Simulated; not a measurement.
System: SbF, charge 0, multiplicity 3. 
Structure (B3LYP-D3(BJ)/def2-TZVP minimum search):
```
Sb
F 1 1.9374
```
Charge 0, spin multiplicity 3.

Wanted: vertical electron affinity (to the doublet state of charge -1; a negative value means that the extra electron is unbound and the number depends on the basis; each state is the SCF solution reached for its spin), in eV. Frozen core in correlated methods unless marked; unrestricted references for open shells; no spin-orbit coupling. Frozen are the shells of the preceding noble gas and the d and f shells that filled before the atom's block. In def2 rows, elements after Kr have scalar-relativistic effective core potentials. Anions need diffuse functions: plain sets have none, and the def2-D sets add few, on some elements no p functions. CBS marks a two-point X^-3 extrapolation of the correlation energy; Hartree-Fock from the larger set.

```tsv
level	program	vertical electron affinity (eV)	minus last row
PBE/def2-TZVPD	unnamed code	0.94	-0.12
PBE0/def2-TZVPD	unnamed code	0.96	-0.10
CAM-B3LYP/def2-TZVPD	unnamed code	1.09	0.03
wB97X/def2-TZVPD	unnamed code	1.16	0.10
CCSD/def2-TZVPPD	unnamed code	0.84	-0.22
CCSD(T)/def2-TZVPPD	unnamed code	0.87	-0.19
CCSD(T)/CBS(def2-TZVPPD,def2-QZVPPD)	unnamed code	1.06	0.00
```
